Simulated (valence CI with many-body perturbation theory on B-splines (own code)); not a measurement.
The numbers below are computed, except where a source is named.
**Sensitivity of CI+MBPT for Lr⁸⁸⁺**

Method: valence CI with perturbative core correlation (CI+MBPT): five valence electrons over a frozen Dirac-Fock core [Ne], a basis of 6 s, 6 p, 5 d, 3 f, 1 g functions for each j, with the one-electron correlation potential Σ1 (screened to all orders), the two-electron term Σ2, the three-electron term Σ3, Breit, model QED; selected single and double excitations, second order for the rest, scaled by the run's own slope (own B-spline code, finite nucleus).

No measured spectrum was set against this ion. As an estimate, large intervals hold to a few tenths of a per cent, small ones and those within an open d or f shell to about a per cent. Among the levels kept, up to 860 cm⁻¹ of a level comes from second order outside the variational space, and about a tenth of that is noise between levels of different J, which matters for small intervals.

The reference run has the lowest level (3s^2 3p1/2^2 3p3/2) J=3/2 and an ionisation energy of 13276.4 eV. Its largest variational space holds 9999 state functions.

Levels are named by their leading jj configuration (3d3/2^4 stands for four electrons in 3d with j = 3/2), which in mixed levels can hold well under half, so a name can repeat and another be missing. Letters in brackets count levels of one name in rising energy.

Changed runs:
A. scale of Σ1 1 → 0
B. size limit of the variational space 10000 → 6000
C. Breit term on → off; QED terms on → off
D. factor on the speed of light 1 → 0.9 (bad on purpose)

Excitation energies of the reference run in cm⁻¹, and shifts in cm⁻¹:

```tsv
Level	Reference	A	B	C	D
(3s^2 3p1/2^2 3d3/2) J=3/2	2854640	+3039	-1.6	+36103	+78291
(3s^2 3p1/2^2 3d5/2) J=5/2	6028820	+141	-3.4	+92533	+827852
(3s^2 3p1/2 3p3/2^2) J=3/2	14908700	-4284	-1.3	+165997	+6462832
(3s^2 3p1/2 3p3/2^2) J=5/2	15034700	-4275	-2.7	+180984	+6451978
(3s^2 3p1/2 3p3/2^2) J=1/2	15232800	-4286	+3.9	+160743	+6461961
(3s 3p1/2^2 3p3/2^2) J=5/2	17369900	-1010	-4.6	+179282	+6564400
(3s^2 3p1/2 3p3/2 3d3/2) J=3/2 [a]	17612800	-1155	-6.0	+187386	+6541650
(3s^2 3p1/2 3p3/2 3d3/2) J=5/2 [a]	17705500	-1237	-4.4	+219638	+6520737
(3s^2 3p1/2 3p3/2 3d3/2) J=1/2 [a]	17712000	-1132	+2.5	+172481	+6543417
(3s^2 3p1/2 3p3/2 3d3/2) J=1/2 [b]	17777100	-1179	+2.0	+194382	+6548230
(3s^2 3p1/2 3p3/2 3d3/2) J=3/2 [b]	17797000	-1179	-6.6	+203763	+6533452
(3s^2 3p1/2 3p3/2 3d3/2) J=7/2	17841000	-1247	-1.9	+235948	+6512511
Ionisation energy (eV)	13276.4	-1.0	+0.0008	+18.4	+104.0
```

Timing: 5 timed runs behind this took 26 to 29 s of wall time each (median 29 s), on one thread of Arm Neoverse N1. The hosts were shared with other jobs.
